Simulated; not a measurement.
Results of a calculation; reference values are marked as such.
Species: Ir52+. Configuration: [Ne] 3s2 3p4 3d7 4d2 (not the ground configuration). Code: a radial shooting solver on a logarithmic mesh with Libxc functionals. Model: scalar-relativistic Kohn-Sham, r2SCAN, spin-polarised, spherical densities, finite nucleus; open shells are filled with parallel spins first (spin-orbit coupling, left out, can overturn this in heavy ions); meta-GGA in the generalised Kohn-Sham scheme; Fermi nuclear charge, rms radius 5.4032 fm.

Unscreened Slater integrals over Kohn-Sham orbitals (eV). They are taken over the spin-up orbitals. Empty in this configuration: 4s.

integral    value
F0(4d,4d)  69.530
F2(4d,4d)  35.208
F4(4d,4d)  24.078
F0(4d,3d)  88.126
F2(4d,3d)  27.786
F4(4d,3d)  14.282
G0(4d,3d)  8.6228
G2(4d,3d)  11.333
G4(4d,3d)  9.0483
F0(4d,3p)  85.574
F2(4d,3p)  27.889
G1(4d,3p)  7.0077
G3(4d,3p)  7.3464
F0(4d,3s)  85.411
G2(4d,3s)  6.9339
F0(4d,4s)  68.989
G2(4d,4s)  33.583
F0(3d,3d)  151.37
F2(3d,3d)  78.075
F4(3d,3d)  50.466
F0(3d,3p)  140.74
F2(3d,3p)  67.651
G1(3d,3p)  72.364
G3(3d,3p)  48.404
F0(3d,3s)  140.17
G2(3d,3s)  56.564
F0(3d,4s)  85.972
G2(3d,4s)  8.2832
F0(3p,3p)  134.62
F2(3p,3p)  67.350
F0(3p,3s)  133.93
G1(3p,3s)  87.224
F0(3p,4s)  84.301
G1(3p,4s)  8.7874
F0(3s,3s)  133.56
F0(3s,4s)  84.154
G0(3s,4s)  6.7394
F0(4s,4s)  68.726

Derived for the open shells (J is the average intra-shell exchange parameter used in DFT+U). 3p: J = F2/5 = 13.47 eV. 3d: Racah B = F2/49 - 5 F4/441 = 1.021 eV, C = 35 F4/441 = 4.005 eV, C/B = 3.92, F4/F2 = 0.646, J = (F2 + F4)/14 = 9.181 eV. 4d: Racah B = F2/49 - 5 F4/441 = 0.4455 eV, C = 35 F4/441 = 1.911 eV, C/B = 4.29, F4/F2 = 0.684, J = (F2 + F4)/14 = 4.235 eV.

The calculation behind this needed 0.12 s on one thread (processor not recorded).
